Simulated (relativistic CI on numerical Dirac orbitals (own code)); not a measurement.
Radial Dirac CI calculation of Cr I.

Command:

```sh
python run_levels.py task.json out
```

Input:

```
atom Cr  Z=24  charge=0  electrons=24
nucleus A=52  rms_radius_fm=3.6452
hamiltonian dirac-coulomb  breit=on  qed=off  c_scale=1
orbitals kli  potential=per-configuration
slater_scale 1
correlation none
mixing on
grid step=0.008 r_max=149
scf mixing=0.9 start=green max_iterations=150 tolerance=2e-08 node_fill=0.05
configurations
  [Ar] 3d5 4s
end
```

Output:

```
SCF 1: [Ar] 3d5 4s
 iter      energy (Ha)   residual   last orbital (Ha)
    1     -1049.153355   4.49e-01     -0.26742
    2     -1046.110895   9.99e-01     -0.18971
    3     -1049.560956   1.56e-01     -0.29362
    4     -1049.555947   1.54e-01     -0.26706
    5     -1049.575455   8.95e-02     -0.25635
    6     -1049.575250   9.10e-02     -0.25718
    7     -1049.575479   8.93e-02     -0.25633
    8     -1049.579601   6.63e-02     -0.22326
    9     -1049.576877   4.46e-02     -0.25182
   10     -1049.577241   4.54e-02     -0.25067
   11     -1049.579057   6.65e-02     -0.22501
   12     -1049.578867   7.36e-02     -0.21817
   13     -1049.579110   7.23e-02     -0.21645
   14     -1049.578596   8.02e-02     -0.21266
   15     -1049.578785   5.79e-02     -0.24048
   16     -1049.579167   3.07e-03     -0.32447
   17     -1049.579388   5.67e-03     -0.32420
   18     -1049.579475   6.58e-03     -0.32393
   19     -1049.579363   4.87e-03     -0.32404
   20     -1049.579045   1.00e-03     -0.32375
   21     -1049.578972   2.40e-04     -0.32364
   22     -1049.578961   9.28e-05     -0.32358
   23     -1049.578932   2.33e-04     -0.32347
   24     -1049.578971   1.17e-04     -0.32347
   25     -1049.578957   9.55e-06     -0.32346
   26     -1049.578959   2.40e-06     -0.32346
   27     -1049.578958   9.47e-09     -0.32346
orbital energies (Ha): 2p1/2 -21.0361  2p3/2 -20.7184  3s -2.9194  3p1/2 -1.8943  3p3/2 -1.8579  3d3/2 -0.3037  3d5/2 -0.3008  4s -0.3235
configuration averages (Ha): Dirac-Coulomb, Breit, QED
  3d5 4s                       -1049.578958    0.355722    0.000000
levels: no., configuration, term, J, E (cm-1), weight
   1 3d5 4s                 7S   3                0.0  1.00
   2 3d5 4s                 5S   2            14224.8  1.00
   3 3d5 4s                 5G   6            25993.4  1.00
   4 3d5 4s                 5G   5            25999.6  1.00
   5 3d5 4s                 5G   4            26002.4  1.00
   6 3d5 4s                 5G   2            26002.8  1.00
   7 3d5 4s                 5G   3            26003.1  1.00
   8 3d5 4s                 5P   3            29561.2  0.99
   9 3d5 4s                 5P   2            29565.5  0.99
  10 3d5 4s                 5P   1            29574.9  1.00
  11 3d5 4s                 5D   0            31922.7  1.00
  12 3d5 4s                 5D   4            31929.6  1.00
  13 3d5 4s                 5D   1            31932.2  0.99
  14 3d5 4s                 5D   2            31945.3  0.99
lowest total energy -1049.432801 Ha
end: converged
```

Against the reference input this run has: grid step 0.008, QED terms off, SCF mixing 0.9. The reference run ends at -1049.195455 Ha with Breit and QED terms.

With so few configurations and no correlation, terms lie too far apart (by 10 to 50 % or more near neutrality), their order can be wrong, and levels of other configurations are missing. Terms and fine structure of an open d or f shell near neutrality can be off by tens of per cent either way.
